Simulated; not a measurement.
A set of 12 reactions (ligand exchange), with CCSD(T)/CBS values in kJ/mol:

| reaction | ΔE |
| --- | --- |
| `BCC(F)S` + `CCNC` → `BN(C)CC` + `CC(F)S` | -150.0 |
| `CC(=O)O[SiH](F)F` + `C=C[SiH2]O` → `C=C[SiH2]O[SiH](F)F` + `CC(=O)O` | -43.2 |
| `[SiH3][CH2][InH2]` + `[OH][GeH]([OH])[OH]` → `[OH][GeH]([OH])[O][SiH3]` + `[CH3][InH2]` | -88.0 |
| `C[SiH](F)C=N` + `N[SiH3]` → `C[SiH](F)N[SiH3]` + `C=N` | -90.1 |
| `OB(F)[NH][GeH3]` + `CCN` → `CC[NH][GeH3]` + `NB(O)F` | 14.2 |
| `C[SiH2]N[SiH](O)O` + `O[SiH](O)F` → `O[SiH](O)O[SiH](O)F` + `C[SiH2]N` | -55.0 |
| `O[SiH]([SiH3])[GeH3]` + H₂Se → `O[SiH]([SiH3])[SeH]` + GeH₄ | -60.0 |
| `[SiH3][CH2][InH2]` + `NN[SiH3]` → `NN([SiH3])[SiH3]` + `[CH3][InH2]` | -42.4 |
| `[CH3][Ga]([F])[SiH3]` + `CN[SiH2]F` → `CN([SiH3])[SiH2]F` + `[CH3][GaH][F]` | -29.8 |
| `NB(Cl)O[SiH3]` + `[OH][Sn][OH]` → `[OH][Sn][O][SiH3]` + `NB(O)Cl` | -24.7 |
| `CNB[SiH3]` + CH₃OH → `COB[SiH3]` + CH₃NH₂ | 13.8 |
| `[SiH3][SiH2][SiH2][SiH2][GeH3]` + `OCS` → `OC[S][GeH3]` + `[SiH3][SiH2][SiH2][SiH3]` | -22.8 |

Computed with an electronic-structure code on PBE0-D4/def2-TZVP structures; ΔE is electronic, products minus reactants. CCSD(T)/CBS adds triple-zeta CCSD(T) − MP2 to the extrapolated MP2 energy (def2 sets, frozen cores). This one scheme is used for every species. DFT in def2-TZVPP. B3LYP here is the variant with VWN-RPA as its local correlation; programs differ in this. Elements past krypton have def2 core potentials. For Ga, Ge, In, Se, Sn outer-core shells are correlated without core-valence functions, which leaves a few kJ/mol of doubt a bond. Scalar relativity is left out up to krypton. Each species was taken in one conformer, which may not be the lowest. Close contacts that the SMILES don't draw, and that count in the energies: S···B 2.15 Å in `BCC(F)S`.

Problem. Give the mean, mean absolute and largest difference (level minus CCSD(T)/CBS, kJ/mol) for: PBE-D4, PBE0-D4, B3LYP-D4, ωB97X-V, B2PLYP, PBE, PBE0, HF/def2-TZVPP, CCSD/def2-TZVPP, HF/def2-QZVPP, SCS-MP2/def2-QZVPP, HF/CBS(def2), MP2/CBS(def2), CCSD/CBS(def2). (Estimate.)

Solution. Computed: 
| level | mean | mean absolute | largest |
| --- | --- | --- | --- |
| PBE-D4 | 6.5 | 6.8 | 19.4 |
| PBE0-D4 | 4.3 | 5.0 | 15.6 |
| B3LYP-D4 | -1.7 | 3.1 | -6.8 |
| ωB97X-V | 0.0 | 1.8 | 3.9 |
| B2PLYP | -1.9 | 2.8 | -7.1 |
| PBE | 7.2 | 7.5 | 22.6 |
| PBE0 | 4.9 | 5.2 | 15.8 |
| HF/def2-TZVPP | -9.4 | 10.2 | -26.2 |
| CCSD/def2-TZVPP | -1.2 | 2.2 | -5.7 |
| HF/def2-QZVPP | -10.2 | 10.9 | -27.1 |
| SCS-MP2/def2-QZVPP | -3.4 | 3.5 | -9.7 |
| HF/CBS(def2) | -10.3 | 11.0 | -27.2 |
| MP2/CBS(def2) | -1.5 | 2.7 | -8.0 |
| CCSD/CBS(def2) | -0.9 | 1.2 | -4.2 |

The largest T1 diagnostic in the set is 0.018, for `[OH][Sn][OH]` (customary mark 0.02).

CCSD(T)/CBS is a level of theory with its own doubt, and the functionals carry their triple-zeta basis error, so these figures describe this set and don't rank the functionals.

Wall-clock times of runs on species here (3 to 17 atoms): PBE-D4/def2-TZVPP single point (46 runs), 0.65 to 14 s each on 2 to 4 threads, plus one NVIDIA H100 GPU for 5 of the runs; B3LYP-D4/def2-TZVPP single point (46 runs), 0.81 to 17 s each on 2 to 4 threads, plus one NVIDIA H100 GPU for 5 of the runs; wB97X-V/def2-TZVPP single point (46 runs), 1.3 to 20 s each on 2 to 4 threads, plus one NVIDIA H100 GPU for 5 of the runs; PBE0-D4/def2-TZVP relaxation (46 runs), 2.5 s to 2.1 min each on 2 to 4 threads, plus one NVIDIA H100 GPU for 7 of the runs; CCSD(T)/def2-QZVPP single point (6 runs), 5.5 to 87 s each on 2 to 4 threads, plus one NVIDIA H100 GPU for one of the runs; PBE0-D4/def2-TZVP vibrational analysis (33 runs), 4.5 s to 17 min each on 2 to 4 threads, plus one NVIDIA H100 GPU for 2 of the runs. They ran on various AMD EPYC, Arm Neoverse and Intel Xeon processors (where recorded). Some hosts and some GPUs were shared, and the program was a development build.
